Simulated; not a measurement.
Calculated with an electronic-structure code (gas phase, PBE0-D4/def2-TZVP geometries, no zero-point term in ΔE). CCSD(T)/CBS adds triple-zeta CCSD(T) − MP2 to the extrapolated MP2 energy (def2 sets, frozen cores). DFT in def2-TZVPP. B3LYP here is the variant with VWN-RPA as its local correlation; programs differ in this. For Se outer-core shells are correlated without core-valence functions, which leaves a few kJ/mol of doubt a bond. Scalar relativity is left out up to krypton. Each species was taken in one conformer, which may not be the lowest.

Reaction (substitution at a C–C bond): `CC(C)C(C)Cl` + `FC(F)(F)[SeH]` → `C[Se]C(F)(F)F` + `CCC(C)Cl`

**Question.** Is it downhill or uphill in electronic energy at CCSD(T)/CBS, and by how much? (An estimate is asked.)

**Answer.** The calculation gave: Downhill: ΔE = -6.2 kJ/mol.

**Question.** What do these levels give: revPBE-D4, PBE0-D4, r2SCANh-D4, CAM-B3LYP-D4, ωB97M-V, revPBE, BLYP, B3LYP, MP2/def2-SVP, MP2/def2-TZVPP, CCSD(T)/def2-TZVPP, MP2/CBS(def2)? (Best estimate.)

**Answer.** Computed: revPBE-D4 -8.2, PBE0-D4 -7.8, r2SCANh-D4 -8.0, CAM-B3LYP-D4 -7.0, ωB97M-V -6.4, revPBE -17.9, BLYP -18.0, B3LYP -14.7, MP2/def2-SVP 8.5, MP2/def2-TZVPP -5.9, CCSD(T)/def2-TZVPP -5.4, MP2/CBS(def2) -6.7 kJ/mol.

Largest T1 diagnostic among the species: 0.011.

Leaving LDA and LC-ωPBE aside and taking each functional with its dispersion term where it has one, the values, not all of them listed here, spread over 6.4 kJ/mol, from BLYP-D4 to B97M-V. LDA lies +14.7 kJ/mol from PBE without D4. In def2-TZVPP, CCSD(T) changes the Hartree–Fock value by +8.6 kJ/mol (the triples alone add +0.7 kJ/mol) and MP2 changes it by +8.1 kJ/mol. From BLYP to BHLYP (50 % exact exchange), in def2-TZVPP and without D4, ΔE moves by +6.2 kJ/mol.

Wall times of runs on species here (6 to 17 atoms): revPBE-D4/def2-TZVPP single point (4 runs), 1.6 to 2.2 s each on 2 to 4 threads, plus one NVIDIA H100 GPU for one of the runs; CCSD(T)/def2-TZVPP single point (4 runs), 14 s to 5.6 min each on 2 to 4 threads, plus one NVIDIA H100 GPU for one of the runs. They ran on AMD EPYC 7R13 or Arm Neoverse V2. The hosts and some GPUs were shared with other jobs. The program was a development build.
